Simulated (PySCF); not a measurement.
PySCF input (M06-2X/def2-TZVPD):

```python
from pyscf import gto, scf, dft

mol = gto.M(
    atom='''
    Ge   -0.00000000   -0.00000000   -0.67615959
    S     0.00000000    0.00000000    1.35231918
    ''',
    basis='def2-tzvpd',
    charge=-1,
    spin=1,
    symmetry='C2v',
    verbose=4,
)

mf = dft.UKS(mol, xc='m062x').density_fit(auxbasis='def2-universal-jkfit')
mf.grids.level = 4
mf.conv_tol = 1e-9
mf.max_cycle = 100
mf.max_memory = 1500
mf.kernel()
if not mf.converged:
    mf = mf.newton()
    mf.kernel(mf.make_rdm1())
mf.analyze()
```

Output:

```
PySCF version 2.14.0

[INPUT] verbose = 4
[INPUT] num. atoms = 2
[INPUT] num. electrons = 49
[INPUT] charge = -1
[INPUT] spin (= nelec alpha-beta = 2S) = 1
[INPUT] symmetry C2v subgroup None
[INPUT] Mole.unit = angstrom
[INPUT] Symbol           X                Y                Z      unit          X                Y                Z       unit  Magmom
[INPUT]  1 Ge     0.000000000000   0.000000000000  -0.676159590000 AA    0.000000000000   0.000000000000  -1.277756441598 Bohr   0.0
[INPUT]  2 S      0.000000000000   0.000000000000   1.352319180000 AA    0.000000000000   0.000000000000   2.555512883196 Bohr   0.0

nuclear repulsion = 133.567447684473
point group symmetry = Coov, use subgroup C2v
symmetry origin: [0. 0. 0.]
symmetry axis x: [1. 0. 0.]
symmetry axis y: [0. 1. 0.]
symmetry axis z: [0. 0. 1.]
num. orbitals of irrep A1 = 44
num. orbitals of irrep A2 = 10
num. orbitals of irrep B1 = 23
num. orbitals of irrep B2 = 23
number of shells = 34
number of NR pGTOs = 178
number of NR cGTOs = 100
basis = def2-tzvpd
ecp = {}

******** <class 'pyscf.df.df_jk.DFSymAdaptedUKS'> ********
method = DFSymAdaptedUKS
initial guess = minao
damping factor = 0
level_shift factor = 0
DIIS = <class 'pyscf.scf.diis.CDIIS'>
diis_start_cycle = 1
diis_space = 8
diis_damp = 0
SCF conv_tol = 1e-09
SCF conv_tol_grad = None
SCF max_cycles = 100
direct_scf = False
number electrons alpha = 25  beta = 24
XC library pyscf.dft.libxc version 7.1.2
    S. Lehtola, C. Steigemann, M. J. T. Oliveira, and M. A. L. Marques,  SoftwareX 7, 1–5 (2018)
XC functionals = m062x
    Y. Zhao and D. G. Truhlar,  Theor. Chem. Acc. 120, 215 (2008)
    Y. Zhao and D. G. Truhlar,  Theor. Chem. Acc. 120, 215 (2008)
radial grids:
    Treutler-Ahlrichs [JCP 102, 346 (1995); DOI:10.1063/1.469408] (M4) radial grids

becke partition: Becke, JCP 88, 2547 (1988); DOI:10.1063/1.454033
pruning grids: <function nwchem_prune>
grids dens level: 4
symmetrized grids: C2v
atomic radii adjust function: <function treutler_atomic_radii_adjust>
small_rho_cutoff = 0
Freeze 0 electrons in irreps []
    49 free electrons in irreps A1 A2 B1 B2
Set gradient conv threshold to 3.16228e-05
[...]
beta  HOMO (A1) = -0.0998915925287527  LUMO (A1) = 0.144241676650406
  HOMO = 0.0217638538663  LUMO = 0.142891410606  gap/eV = 3.29605
Extra cycle  E= -2475.24454908069  delta_E= 4.09e-12  |g|= 1.6e-06  |ddm|= 8.51e-06
converged SCF energy = -2475.24454908069  <S^2> = 0.7580847  2S+1 = 2.0080684
**** SCF Summaries ****
Total Energy =                       -2475.244549080693560
Nuclear Repulsion Energy =             133.567447684473422
One-electron Energy =                -3722.804878802970961
Two-electron Energy =                 1113.992882037804065
Two-electron Coulomb Energy =         1218.984407621763467
DFT Exchange-Correlation Energy =     -104.991525583959287
HOMO-LUMO gap [eV] =                     3.296048704115686
Wave-function symmetry = B1
alpha occupancy for each irrep:     A1   A2   B1   B2
                                    13    1    6    5
beta  occupancy for each irrep:     A1   A2   B1   B2
                                    13    1    5    5
**** MO energy ****
alpha MO #1 (A1 #1), energy= -400.805103933597 occ= 1
alpha MO #2 (A1 #2), energy= -89.6565687984768 occ= 1
alpha MO #3 (A1 #3), energy= -50.3153937406985 occ= 1
alpha MO #4 (B2 #1), energy= -44.8396404339613 occ= 1
alpha MO #5 (B1 #1), energy= -44.8393198325795 occ= 1
alpha MO #6 (A1 #4), energy= -44.8370374096232 occ= 1
alpha MO #7 (A1 #5), energy= -8.01677783882121 occ= 1
alpha MO #8 (A1 #6), energy= -6.28248522228778 occ= 1
alpha MO #9 (A1 #7), energy= -5.93466118625492 occ= 1
alpha MO #10 (B1 #2), energy= -5.93457028247642 occ= 1
alpha MO #11 (B2 #2), energy= -5.93420107647936 occ= 1
alpha MO #12 (B2 #3), energy= -4.44806395266671 occ= 1
alpha MO #13 (B1 #3), energy= -4.44445337329236 occ= 1
alpha MO #14 (A1 #8), energy= -4.44038553347518 occ= 1
alpha MO #15 (A1 #9), energy= -1.18496925130604 occ= 1
alpha MO #16 (A2 #1), energy= -1.18295479209348 occ= 1
alpha MO #17 (B2 #4), energy= -1.18100783110595 occ= 1
alpha MO #18 (A1 #10), energy= -1.1779560141244 occ= 1
alpha MO #19 (B1 #4), energy= -1.17604318760295 occ= 1
alpha MO #20 (A1 #11), energy= -0.561164211681561 occ= 1
alpha MO #21 (A1 #12), energy= -0.292541564645326 occ= 1
alpha MO #22 (B1 #5), energy= -0.128602781382712 occ= 1
alpha MO #23 (B2 #5), energy= -0.115252313898548 occ= 1
alpha MO #24 (A1 #13), energy= -0.112147069597611 occ= 1
alpha MO #25 (B1 #6), energy= 0.0217638538662985 occ= 1
alpha MO #26 (B2 #6), energy= 0.142891410606449 occ= 0
alpha MO #27 (A1 #14), energy= 0.143538634177297 occ= 0
alpha MO #28 (B2 #7), energy= 0.179464654532081 occ= 0
alpha MO #29 (B1 #7), energy= 0.181348684308125 occ= 0
alpha MO #30 (A1 #15), energy= 0.205808872077175 occ= 0
alpha MO #31 (A1 #16), energy= 0.214665689422533 occ= 0
alpha MO #32 (A1 #17), energy= 0.258823093744699 occ= 0
alpha MO #33 (A2 #2), energy= 0.260403230259321 occ= 0
alpha MO #34 (B1 #8), energy= 0.293069313650212 occ= 0
alpha MO #35 (B2 #8), energy= 0.293949387836632 occ= 0
alpha MO #36 (A1 #18), energy= 0.321670273286895 occ= 0
alpha MO #37 (A1 #19), energy= 0.342929509512842 occ= 0
alpha MO #38 (A1 #20), energy= 0.376844515934227 occ= 0
alpha MO #39 (A2 #3), energy= 0.378271547078266 occ= 0
alpha MO #40 (B2 #9), energy= 0.391694935710881 occ= 0
alpha MO #41 (B1 #9), energy= 0.392291602204406 occ= 0
alpha MO #42 (A1 #21), energy= 0.39538921464234 occ= 0
alpha MO #43 (A2 #4), energy= 0.520276772551575 occ= 0
alpha MO #44 (A1 #22), energy= 0.521668561292373 occ= 0
alpha MO #45 (B2 #10), energy= 0.547735471849883 occ= 0
alpha MO #46 (B1 #10), energy= 0.548779056271851 occ= 0
alpha MO #47 (A1 #23), energy= 0.591026904161488 occ= 0
alpha MO #48 (B1 #11), energy= 0.601419189198355 occ= 0
alpha MO #49 (B2 #11), energy= 0.602384902149486 occ= 0
alpha MO #50 (A1 #24), energy= 0.623955622075837 occ= 0
alpha MO #51 (B2 #12), energy= 0.703601313925224 occ= 0
alpha MO #52 (B1 #12), energy= 0.705580214686695 occ= 0
alpha MO #53 (A1 #25), energy= 0.74164927883162 occ= 0
alpha MO #54 (A1 #26), energy= 0.759034866278517 occ= 0
alpha MO #55 (A1 #27), energy= 0.769585515068933 occ= 0
alpha MO #56 (A2 #5), energy= 0.769869833848668 occ= 0
alpha MO #57 (B1 #13), energy= 0.804541182007656 occ= 0
alpha MO #58 (B2 #13), energy= 0.806113909384953 occ= 0
alpha MO #59 (A1 #28), energy= 0.905405623837293 occ= 0
alpha MO #60 (A1 #29), energy= 1.21627338683562 occ= 0
alpha MO #61 (A2 #6), energy= 1.21659849098509 occ= 0
alpha MO #62 (B1 #14), energy= 1.24273890520042 occ= 0
alpha MO #63 (B2 #14), energy= 1.25474716081256 occ= 0
alpha MO #64 (B2 #15), energy= 1.25818687518595 occ= 0
alpha MO #65 (B1 #15), energy= 1.25886849009613 occ= 0
alpha MO #66 (A1 #30), energy= 1.2706796115941 occ= 0
alpha MO #67 (A2 #7), energy= 1.27312828509391 occ= 0
alpha MO #68 (A1 #31), energy= 1.2757020035349 occ= 0
alpha MO #69 (A1 #32), energy= 1.37765333871804 occ= 0
alpha MO #70 (B2 #16), energy= 1.48120864414889 occ= 0
alpha MO #71 (B1 #16), energy= 1.48689159603554 occ= 0
alpha MO #72 (A1 #33), energy= 1.55261861191085 occ= 0
alpha MO #73 (B2 #17), energy= 1.87097202271971 occ= 0
alpha MO #74 (B1 #17), energy= 1.87418992245617 occ= 0
alpha MO #75 (A2 #8), energy= 1.87554612976645 occ= 0
alpha MO #76 (A1 #34), energy= 1.87583238492826 occ= 0
alpha MO #77 (B2 #18), energy= 1.92139981057449 occ= 0
alpha MO #78 (B1 #18), energy= 1.9218333095465 occ= 0
alpha MO #79 (A1 #35), energy= 2.01229998043169 occ= 0
alpha MO #80 (A1 #36), energy= 2.02407466816818 occ= 0
alpha MO #81 (A2 #9), energy= 2.02413677899877 occ= 0
alpha MO #82 (B2 #19), energy= 2.13610369922808 occ= 0
alpha MO #83 (B1 #19), energy= 2.14436161627359 occ= 0
alpha MO #84 (A1 #37), energy= 2.1821212032366 occ= 0
alpha MO #85 (B2 #20), energy= 2.40027488761434 occ= 0
alpha MO #86 (B1 #20), energy= 2.40401463579629 occ= 0
alpha MO #87 (A1 #38), energy= 2.61585042352194 occ= 0
alpha MO #88 (A1 #39), energy= 2.95310079629636 occ= 0
alpha MO #89 (A2 #10), energy= 2.97102212966913 occ= 0
alpha MO #90 (B1 #21), energy= 3.05035990211747 occ= 0
alpha MO #91 (B2 #21), energy= 3.05740901685463 occ= 0
alpha MO #92 (A1 #40), energy= 3.20843772884561 occ= 0
alpha MO #93 (B2 #22), energy= 4.12677016251822 occ= 0
alpha MO #94 (B1 #22), energy= 4.13654669302113 occ= 0
alpha MO #95 (A1 #41), energy= 4.63995504897046 occ= 0
alpha MO #96 (A1 #42), energy= 5.85372985715886 occ= 0
alpha MO #97 (B2 #23), energy= 9.23800027273447 occ= 0
alpha MO #98 (B1 #23), energy= 9.2395301215116 occ= 0
alpha MO #99 (A1 #43), energy= 9.50407767878103 occ= 0
alpha MO #100 (A1 #44), energy= 19.1668907202375 occ= 0
beta  MO #1 (A1 #1), energy= -400.803772959009 occ= 1
beta  MO #2 (A1 #2), energy= -89.6551798454682 occ= 1
```
